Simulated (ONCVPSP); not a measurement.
## Building the ONCV potential for Po (LDA (Perdew-Zunger), fully relativistic).

```
Element                 : Po
Generator               : ONCVPSP 4.0.1
Type                    : optimised norm-conserving Vanderbilt (ONCV)
Functional              : LDA (Perdew-Zunger)
Relativity              : fully relativistic
Frozen core             : [Kr] 4d10 4f14
Valence charge          : 24
Reference configuration : 5s2 5p6 5d10 6s2 6p1 (charge +3)
Partial waves           : 5s+6s: rc 1.50 bohr, ncon 4, nbas 8, qcut 9.2 1/bohr, 2 projectors; 5p+6p: rc 1.65 bohr, ncon 4, nbas 8, qcut 6.5 1/bohr, 2 projectors; 5d: rc 1.10 bohr, ncon 4, nbas 8, qcut 9.5 1/bohr, 2 projectors, debl 1.8 Ha
Local potential         : polynomial inside 0.85 bohr (lpopt 5, dvloc0 3 Ha)
Core correction         : Teter function, fcfact 5.75, rcfact 1.75
```

Open shells are filled in proportion to 2j + 1.

In the d channel the program set the typed energies aside and used -2.233, 0.250 Ha (j = l + 1/2; the other j can differ).

Poles of the logarithmic derivatives, all-electron (AE) and pseudo (PS). s: poles at -7.2, 4.5 (AE) and -7.2, 4.5 (PS) Ha. p3/2: poles at -4.4, 4.8 (AE) and -4.4, 4.4 (PS) Ha. p1/2: poles at -5.6, 3.6 (AE) and -5.6, 3.6 (PS) Ha. d5/2: poles at 3.3 (AE) and 3.3 (PS) Ha. d3/2: poles at 2.8 (AE) and 2.8 (PS) Ha. Test radii: s 1.53, p3/2 1.68, p1/2 1.68, d5/2 1.12, d3/2 1.12 bohr.

- Cutoffs needed: 31 Ha and 74 Ha (the cutoffs (Ha) at which the residual kinetic energy of the hardest occupied pseudo-wave falls to 1 and 0.1 mHa per electron)
- Ghost test: ghosts flagged at negative energy: s at -30.6 eV; no localised positive-energy state flagged; a true bound ghost makes a file unfit for plane-wave use
- Largest excitation error: -3.5 meV (all-electron minus pseudo) for 5s2 5p6 5d10 6s2 6p4, out of 4 test configurations
- rms error of d²Exc/dni dnj: 9.09 mHa without and 2.48 mHa with the model core

Time and hardware: the ONCVPSP run behind this took 7.3 s on one thread (processor not recorded).
